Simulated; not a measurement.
All-electron atom: Rn X in [Kr] 4d10 4f14 5s2 5p5 5d10 (not the ground configuration). Calculated with a radial shooting solver on a logarithmic mesh with Libxc functionals: non-relativistic Kohn-Sham, PBE, spin-polarised, spherical densities, point nucleus; open shells are filled with parallel spins first (spin-orbit coupling, left out, can overturn this in heavy ions); relativity is left out, which matters for an element this heavy.

Unscreened Slater integrals over Kohn-Sham orbitals (cm^-1). They are taken over the spin-up orbitals.

integral,value
"F0(5d,5d)",195250
"F2(5d,5d)",104500
"F4(5d,5d)",71254
"F0(5d,5p)",206630
"F2(5d,5p)",109900
"G1(5d,5p)",138790
"G3(5d,5p)",87756
"F0(5d,5s)",210800
"G2(5d,5s)",106290
"F0(5p,5p)",220780
"F2(5p,5p)",119970
"F0(5p,5s)",226110
"G1(5p,5s)",157530
"F0(5s,5s)",231940

Derived for the open shells (J is the average intra-shell exchange parameter used in DFT+U). 5p: J = F2/5 = 23990 cm^-1.

Run time: the run behind this took 0.25 s on one thread (processor not recorded).
